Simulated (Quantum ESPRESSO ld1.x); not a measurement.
The fermium ion Fm3+, 97 electrons, occupied as [Rn] 5f10 7s1 (not the ground configuration).

All-electron calculation, scalar-relativistic Kohn-Sham, BLYP, spin-unpolarised, spherical densities, point nucleus. Program: ld1.x of Quantum ESPRESSO 7.5.

Energy parts (hartree):
part                      energy
total                 -34732.915
kinetic                42691.977
electron-nucleus      -89501.015
Hartree                12626.938
exchange-correlation    -550.815

Orbitals (lengths in bohr, moments of r in powers of bohr; <r^-3> diverges for s and p1/2; r(90%) holds 90 % of the orbital's charge):
| orbital | occ. | eigenvalue (hartree) | <r> | <r^-3> | <1/r> | r(90%) |
|---|---|---|---|---|---|---|
| 1s | 2 | -5256.7645 | 0.01196 | - | 145.0 | 0.0224 |
| 2s | 2 | -1016.8696 | 0.05020 | - | 34.17 | 0.0788 |
| 2p | 6 | -815.2976 | 0.04811 | 68450 | 26.91 | 0.0789 |
| 3s | 2 | -264.4017 | 0.1299 | - | 12.46 | 0.191 |
| 3p | 6 | -209.5854 | 0.1364 | 17170 | 10.45 | 0.204 |
| 3d | 10 | -168.5367 | 0.1247 | 1750 | 9.593 | 0.193 |
| 4s | 2 | -71.5309 | 0.2790 | - | 5.455 | 0.399 |
| 4p | 6 | -53.7189 | 0.3048 | 4717 | 4.666 | 0.439 |
| 4d | 10 | -38.0820 | 0.3149 | 445.4 | 4.208 | 0.464 |
| 4f | 14 | -22.2682 | 0.3047 | 102.8 | 3.869 | 0.467 |
| 5s | 2 | -17.5182 | 0.5655 | - | 2.526 | 0.796 |
| 5p | 6 | -11.8025 | 0.6422 | 1223 | 2.140 | 0.911 |
| 5d | 10 | -6.4335 | 0.7398 | 97.52 | 1.802 | 1.07 |
| 6s | 2 | -3.5070 | 1.222 | - | 1.089 | 1.73 |
| 6p | 6 | -2.1227 | 1.518 | 202.9 | 0.8525 | 2.18 |
| 5f | 10 | -1.5231 | 1.029 | 12.64 | 1.280 | 1.61 |
| 7s | 1 | -0.9842 | 2.841 | - | 0.4451 | 4.01 |

The highest occupied level is 7s at -26.781 eV. The density falls to 0.001 e/bohr^3 at r = 3.92 bohr.

The run behind this took 1.6 s on one thread (processor not recorded).
